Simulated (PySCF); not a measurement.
Two species compared at the same levels of theory.

First species: C6H8S.
SMILES: `CSC1=CC=CC1`

Second species: C8H8O.
SMILES: `Cc1cccc(=O)cc1`

Levels: PBE0/def2-SVPD for dipole moment, HOMO energy, LUMO energy, HOMO–LUMO gap, static isotropic polarisability and electronic spatial extent ⟨r²⟩ about the centre of nuclear charge; TDDFT PBE0/def2-SVPD for lowest singlet excitation; TDA PBE0/def2-SVPD for lowest triplet excitation (Tamm–Dancoff); GFN2-xTB for rotational constant A and rotational constant C. Geometries: GFN2-xTB. Each structure is a single optimised conformer of the isolated species, non-relativistic unless stated. Electronic properties by PySCF.

Dipoles, sizes and rotational constants follow the conformer. The torsions of the flexible species, by atom-mapped SMILES:
- `[CH3:1][S:2][C:3]1=[CH:4][CH:5]=[CH:6][CH2:7]1`: C1–S2–C3–C4 1°

| property | column X | column Y |
| --- | --- | --- |
| dipole moment | 5.25 D | 0.92 D |
| HOMO energy | -6.82 eV | -5.58 eV |
| LUMO energy | -2.26 eV | -0.57 eV |
| HOMO–LUMO gap | 4.56 eV | 5.01 eV |
| lowest singlet excitation | 3.59 eV | 4.29 eV |
| lowest triplet excitation (Tamm–Dancoff) | 2.40 eV | 2.73 eV |
| static isotropic polarisability | 101.2 au | 91.2 au |
| electronic spatial extent ⟨r²⟩ about the centre of nuclear charge | 1232 bohr² | 990 bohr² |
| rotational constant A | 3.441 GHz | 5.572 GHz |
| rotational constant C | 0.926 GHz | 1.189 GHz |

(1) Which column belongs to which species?

(2) How does each property change from the first species to the second?

## Answers

(1) Column X is the second species and column Y the first. The first has 15 atoms and 60 electrons, the second 17 and 64.

(2) dipole moment +4.33 D; HOMO energy -1.24 eV; LUMO energy -1.69 eV; HOMO–LUMO gap -0.45 eV; lowest singlet excitation -0.70 eV; lowest triplet excitation (Tamm–Dancoff) -0.33 eV; static isotropic polarisability +10.0 au; electronic spatial extent ⟨r²⟩ about the centre of nuclear charge +242 bohr²; rotational constant A -2.131 GHz; rotational constant C -0.263 GHz.

On the first: No computed singlet falls in the visible range (750 to 380 nm, 1.65 to 3.26 eV); S1 lies 1.03 eV above its blue end. In atomic units the dipole is 0.36 e·bohr (1 au = 2.5417 D).

On the second: The vertical singlet–triplet gap S1 − T1 is 1.19 eV (TDDFT singlet less Tamm–Dancoff triplet; S1: HOMO−1→LUMO, weight 0.94; T1: HOMO→LUMO, weight 0.95). The polarisability is 15.00 Å³ as a volume (1 au = 0.148185 Å³), or 1.58 au for each of the 64 electrons.

Timing: of two timed runs behind this (TDDFT PBE0/def2-SVPD; inputs of 15 to 17 atoms), the shorter took 33 s of wall time and the longer 53 s, on one thread of Arm Neoverse V1 or Arm Neoverse V2. The hosts were shared with other jobs.
